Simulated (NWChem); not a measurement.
|  | SMILES | formula | geometry optimised at |
|---|---|---|---|
| A | C[O][SnH2][F] | CH5FOSn | PBE0/def2-SVP |
| B | Cl[SiH2]I | SiH2ICl | PBE0/def2-SVP |
| C | FC1(F)OC1(F)F | C2F4O | B3LYP/6-31G* (spherical d) |
| D | [F][Sn]([CH3])([F])[F] | CH3F3Sn | PBE-D3(BJ)/def2-SVP |

### Question
Rank by dipole moment, lowest first, as NWChem gives it at B3LYP/def2-SVP; def2 core potentials past Kr. Flexible species stand in one conformer each, which need not be the lowest.

### Answer
C (0.67 D), B (1.12 D), A (2.37 D), D (4.73 D)
